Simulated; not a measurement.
Harmonic frequencies (cm⁻¹) at PBE0-D4/def2-TZVP from the program: 25, 86, 123, 167, 405, 434, 484, 504, 602, 686, 741, 766, 934, 947, 954, 992, 1005, 1383, 2013, 2212, 2219, 2230, 3063, 3130.

Each molecule was computed in one conformer, which needn't be the lowest.

**Question.** Which molecule is it?
A. `[SiH3][CH2][GaH][Cl]`
B. `B[CH](Cl)[GaH][OH]`
C. `C[SiH2][GaH][Cl]`
D. `BC[SiH2]F`

**Answer.** A.

Wall-clock times of runs on species here: PBE0-D4/def2-TZVP vibrational analysis (4 runs), 1.7 to 4.2 min each. They ran on 2 to 4 threads of various Arm Neoverse and Intel Xeon processors. Shared hosts; development build.
